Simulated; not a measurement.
Rn III, 84 electrons, occupied as [Hg] 6p4.

All-electron calculation, scalar-relativistic Kohn-Sham, PBEsol, spin-polarised, spherical densities, point nucleus; open shells are filled with parallel spins first (spin-orbit coupling, left out, can overturn this in heavy ions). Program: a radial shooting solver on a logarithmic mesh with Libxc functionals.

Energy parts (eV):
| part | energy |
|---|---|
| total | -640811.47 |
| kinetic | 735408.75 |
| electron-nucleus | -1606882.13 |
| Hartree | 241897.94 |
| exchange-correlation | -11236.04 |

Orbitals (lengths in bohr, moments of r in powers of bohr; r(max) is where P^2 peaks):
orbital  occ.  eigenvalue (eV)       <r^4>    r(max)
1s up       1        -98640.06   2.778e-07  0.009118
1s down     1        -98640.01   2.778e-07  0.009118
2s up       1        -17978.51  0.00003929   0.05340
2s down     1        -17978.48  0.00003929   0.05340
2p up       3        -15243.01  0.00003377   0.04491
2p down     3        -15242.97  0.00003377   0.04491
3s up       1        -4424.151    0.001398    0.1507
3s down     1        -4424.120    0.001398    0.1507
3p up       3        -3651.060    0.001600    0.1519
3p down     3        -3651.025    0.001600    0.1519
3d up       5        -2911.850    0.001229    0.1239
3d down     5        -2911.817    0.001229    0.1239
4s up       1        -1069.570     0.02955    0.3374
4s down     1        -1069.519     0.02955    0.3374
4p up       3        -816.5506     0.04017    0.3578
4p down     3        -816.4962     0.04017    0.3578
4d up       5        -539.1460     0.05232    0.3622
4d down     5        -539.0854     0.05231    0.3622
4f up       7        -236.7209     0.07192    0.3206
4f down     7        -236.6546     0.07188    0.3206
5s up       1        -221.6103      0.6188    0.7192
5s down     1        -221.4710      0.6183    0.7193
5p up       3        -147.6713       1.057    0.8004
5p down     3        -147.5300       1.052    0.8005
5d up       5         -66.1470       2.774    0.9349
5d down     5         -65.8578       2.704    0.9344
6s up       1         -41.1877       19.36     1.632
6s down     1         -39.8845       19.07     1.620
6p up       3         -25.6529       46.53     1.984
6p down     1         -24.1490       48.33     1.974

The highest occupied level is 6p down at -24.149 eV. Summed over all electrons, <r^2> = 55.77 bohr^2, which gives a Langevin (diamagnetic) susceptibility term of -44.2 x 10^-6 cm^3/mol. The density falls to 0.001 e/bohr^3 at r = 4.00 bohr.

Timing: the run behind this took 0.44 s (wall time) on one thread (processor not recorded).
